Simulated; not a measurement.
Consider the β-hydride elimination: `C[CH2][In]([OH])[OH]` → `[OH][InH][OH]` + `C=C`.

Gas-phase electronic energies from the program, PBE0-D4/def2-TZVP geometries. CCSD(T)/CBS is the MP2 limit (def2-TZVPP, def2-QZVPP) plus CCSD(T) − MP2 in def2-TZVPP, frozen cores. This one scheme is used for every species. Functionals use def2-TZVPP. B3LYP here is the variant with VWN-RPA as its local correlation; programs differ in this. Elements past krypton have def2 core potentials. For In outer-core shells are correlated without core-valence functions, which leaves a few kJ/mol of doubt a bond. One conformer a species, not always the lowest.

`C[CH2][In]([OH])[OH]`:

Cartesian coordinates in Å:
```
C -1.330 1.216 -0.782
C -1.084 0.338 0.440
In 0.794 -0.683 0.395
O 1.076 -2.464 -0.455
O 2.481 0.047 1.170
H -2.302 1.713 -0.710
H -1.331 0.638 -1.709
H -0.575 1.999 -0.883
H -1.854 -0.430 0.533
H -1.097 0.929 1.358
H 1.982 -2.776 -0.406
H 3.240 -0.528 1.050
```

`[OH][InH][OH]`:

```xyz
6

O    -1.375    0.582    0.358
In    0.177   -0.323   -0.488
O     1.711   -0.063    0.726
H    -2.191    0.525   -0.142
H     0.224   -1.163   -1.956
H     1.454    0.442    1.502
```

`C=C`:

Cartesian coordinates in Å:
```
C 0.211 0.104 0.618
C -0.211 -0.104 -0.618
H 0.526 -0.714 1.257
H 0.260 1.100 1.044
H -0.526 0.714 -1.257
H -0.260 -1.100 -1.044
```

```json
{"species": "`C[CH2][In]([OH])[OH]`", "B3LYP-D4 energy (Eh)": "-421.22783"}
{"species": "`[OH][InH][OH]`", "B3LYP-D4 energy (Eh)": "-342.55595"}
{"species": "`C=C`", "B3LYP-D4 energy (Eh)": "-78.62841"}
```

Question: Work out ΔE.

Answer: ΔE = (-342.55595) + (-78.62841) − (-421.22783) = 0.04347 Eh = +114.1 kJ/mol. CCSD(T)/CBS gives +124.9 kJ/mol.

Largest T1 diagnostic among the species: 0.017.

At CCSD(T), def2-SVP lies −9.1 kJ/mol from the extrapolated value and def2-TZVPP −4.3 kJ/mol. Leaving LDA and LC-ωPBE aside and taking each functional with its dispersion term where it has one, the values, not all of them listed here, spread over 31.0 kJ/mol, from BLYP-D4 to PBE-QIDH. LDA lies +31.5 kJ/mol from PBE without D4.

Wall-clock times of runs on species here (6 to 12 atoms): LC-wPBE/def2-TZVPP single point (3 runs), 0.65 to 3.3 s each on 2 to 4 threads; PBE0-D4/def2-TZVPP single point (3 runs), 0.5 to 3.8 s each on 2 to 4 threads; B3LYP-D4/def2-TZVPP single point (3 runs), 0.85 to 6.5 s each on 2 to 4 threads; CCSD(T)/def2-QZVPP single point (2 runs), 6.5 to 7 s each on one NVIDIA H100 GPU, with 2 threads; MP2/def2-QZVPP single point, 41 s on 4 threads; PBE0-D4/def2-TZVP vibrational analysis (3 runs), 12 s to 3.6 min each on 2 to 4 threads. They ran on AMD EPYC 7R13 or Arm Neoverse V1 (where recorded). Some hosts and some GPUs were shared with other jobs. The program was a development build.
